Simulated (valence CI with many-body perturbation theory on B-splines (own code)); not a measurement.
# Lv³⁴⁺: magnetic and hyperfine properties of the levels

Computed by valence CI with perturbative core correlation (CI+MBPT): four valence electrons over a frozen Dirac-Fock core [Xe] 4f14 5d10, radial functions for each j: 7 s, 7 p, 7 d, 7 f, 4 g, 2 h, with the one-electron correlation potential Σ1, the two-electron term Σ2, the three-electron term Σ3, Breit, model QED; selected CI, second order for the rest, scaled by the run's own slope (own B-spline code, finite nucleus).

The last digits are not significant, and no measured levels were compared; by estimate large intervals hold to a few tenths of a per cent, small ones and those within an open d or f shell to about a per cent. The start configuration was taken from a lighter ion of the sequence.

A/g_I is the dipole constant over the nuclear g factor μ/I (μ in nuclear magnetons, uniformly magnetised nucleus), B/Q the quadrupole constant per barn. Both hold the static response of the core; the bare values leave it out. Large factors of s and p1/2 electrons are usually good to 5 to 10 %; those of open d and f shells near neutrality can be off by tens of per cent, and small factors of p3/2, d and f electrons come from cancelling terms and can be off by a factor of two or in sign, in half-filled shells by more. B is blank for J = 1/2, where it vanishes, and for nearly pure S terms. Energies count from the lowest level. Levels with J = 0 are left out.

Levels are named by their leading jj configuration (3d3/2^4 stands for four electrons in 3d with j = 3/2), which in mixed levels can hold well under half, so a name can repeat and another be missing. Letters in brackets count levels of one name in rising energy.

| Level | E (eV) | g | A/g_I (MHz) | A/g_I bare | B/Q (MHz/b) | B/Q bare |
| --- | --- | --- | --- | --- | --- | --- |
| (5f5/2^4) J=4 | 0.000 | 0.777 | 8490 | 7410 | -7090 | -5360 |
| (5f5/2^4) J=2 | 2.704 | 0.854 | 7310 | 7520 | 6050 | 4690 |
| (5f5/2^3 5f7/2) J=5 [a] | 9.174 | 0.945 | 5480 | 5790 | -4920 | -3800 |
| (5f5/2^3 5f7/2) J=4 [a] | 10.804 | 0.955 | 5260 | 6150 | -6870 | -5010 |
| (5f5/2^3 5f7/2) J=1 [a] | 11.308 | 0.259 | 17900 | 13900 | 1440 | 1020 |
| (5f5/2^3 5f7/2) J=6 [a] | 11.841 | 0.970 | 5010 | 5780 | -92.2 | -268 |
| (5f5/2^3 5f7/2) J=3 [a] | 12.241 | 0.954 | 5370 | 6280 | -6470 | -4700 |
| (5f5/2^3 5f7/2) J=2 [a] | 12.346 | 0.778 | 8550 | 7850 | -3170 | -2170 |
| (5f5/2^3 5f7/2) J=7 | 12.372 | 0.985 | 4700 | 5720 | 5200 | 3460 |
| (5f5/2^3 5f7/2) J=3 [b] | 12.662 | 1.071 | 3360 | 4700 | 7470 | 5530 |
| (5f5/2^3 5f7/2) J=8 | 12.739 | 0.997 | 4530 | 5690 | 10700 | 7270 |
| (5f5/2^3 5f7/2) J=2 [b] | 13.531 | 1.312 | -1080 | 2670 | -2590 | -2360 |
| (5f5/2^3 5f7/2) J=5 [b] | 14.650 | 1.053 | 3480 | 4970 | 1710 | 595 |
| (5f5/2^3 5f7/2) J=4 [b] | 16.135 | 1.116 | 2370 | 4330 | 10400 | 7270 |
| (5f5/2^3 5f7/2) J=1 [b] | 17.248 | 1.496 | -4240 | -582 | 2690 | 1880 |
| (5f5/2^3 6s) J=4 | 17.781 | 0.684 | -279000 | -266000 | 1080 | 905 |
| (5f5/2^3 5f7/2) J=4 [c] | 18.546 | 1.092 | 2790 | 4630 | 2090 | 1240 |
| (5f5/2^3 5f7/2) J=6 [b] | 19.009 | 1.053 | 3510 | 5120 | 10500 | 7150 |
| (5f5/2^3 6s) J=5 | 19.483 | 0.951 | 277000 | 265000 | 757 | 650 |
| (5f5/2^3 5f7/2) J=5 [c] | 20.034 | 1.118 | 2340 | 4680 | 16000 | 11500 |
| (5f5/2^2 5f7/2^2) J=6 [a] | 20.074 | 1.012 | 4300 | 5000 | -2290 | -1770 |
| (5f5/2^3 5f7/2) J=3 [c] | 20.091 | 1.151 | 1700 | 3840 | 1490 | 805 |
| (5f5/2^3 5f7/2) J=2 [c] | 20.092 | 1.268 | -290 | 2390 | 7210 | 5220 |
| (5f5/2^2 5f7/2^2) J=7 [a] | 21.525 | 1.050 | 3590 | 4880 | 1180 | 569 |
| (5f5/2^3 6s) J=1 | 21.837 | 0.433 | -704000 | -672000 | -155 | -139 |
| (5f5/2^2 5f7/2^2) J=8 [a] | 22.263 | 1.064 | 3330 | 4870 | 5540 | 3470 |
| (5f5/2^2 5f7/2^2) J=4 [a] | 22.342 | 1.003 | 4430 | 5590 | -6780 | -4760 |
| (5f5/2^3 6s) J=2 [a] | 22.538 | 1.156 | 681000 | 651000 | 993 | 714 |
| (5f5/2^2 5f7/2^2) J=5 [a] | 22.587 | 1.076 | 3190 | 4390 | -1910 | -1710 |
| (5f5/2^2 5f7/2^2) J=2 [a] | 22.754 | 0.974 | 5020 | 5720 | 1890 | 1170 |
| (5f5/2^2 5f7/2^2) J=3 [a] | 22.978 | 0.959 | 5290 | 5810 | -5150 | -3750 |
| (5f5/2^2 5f7/2^2) J=1 [a] | 23.539 | 1.014 | 4060 | 5410 | -872 | -729 |
| (5f5/2^2 5f7/2^2) J=2 [b] | 23.721 | 1.303 | -862 | 1880 | 435 | 294 |
| (5f5/2^3 6s) J=2 [b] | 24.118 | 0.574 | -448000 | -427000 | -1120 | -864 |
| (5f5/2^2 5f7/2^2) J=9 | 24.167 | 1.035 | 3870 | 5090 | 15300 | 10900 |
| (5f5/2^2 5f7/2^2) J=4 [b] | 24.277 | 1.204 | 898 | 3000 | 2690 | 1530 |
| (5f5/2^2 5f7/2^2) J=8 [b] | 24.415 | 1.013 | 4250 | 5270 | 7930 | 5910 |
| (5f5/2^2 5f7/2^2) J=5 [b] | 24.818 | 1.040 | 3770 | 5300 | -2340 | -1710 |

Run time: the calculation behind this took 3.5 min (wall time) on one thread of Intel Xeon at 2.3 GHz. The host was shared with other jobs, which can slow a run.
